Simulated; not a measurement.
Calculated with an electronic-structure code (gas phase, PBE0-D4/def2-TZVP geometries, no zero-point term in ΔE). CCSD(T)/CBS is the MP2 limit (def2-TZVPP, def2-QZVPP) plus CCSD(T) − MP2 in def2-TZVPP, frozen cores. DFT in def2-TZVPP. Each species was taken in one conformer, which may not be the lowest.

Reaction (isomerisation): `B[SiH](F)CC` → `CB([SiH3])CF`

CCSD(T)/CBS gives +157.6 kJ/mol.

Task: Another level gave +164.3 kJ/mol. Which?
A. MP2/def2-TZVPP
B. ωB97M-V/def2-TZVPP
C. CCSD/def2-TZVPP
D. B2PLYP/def2-TZVPP

Result: A. MP2/def2-TZVPP 164.3, ωB97M-V 146.4, CCSD/def2-TZVPP 156.2, B2PLYP 151.8 kJ/mol.

Largest T1 diagnostic among the species: 0.012.

From PBE to PBE0 (25 % exact exchange), in def2-TZVPP and without D4, ΔE moves by +9.4 kJ/mol.

CCSD(T)/CBS has its own doubt, a few kJ/mol and more with outer-core shells, so smaller differences from it don't rank the levels.

Wall-clock times of runs on species here: CCSD(T)/def2-TZVPP single point (2 runs), 3.1 to 3.6 min each. They ran on 4 threads of Arm Neoverse V1 or Arm Neoverse V2. Shared hosts; development build.
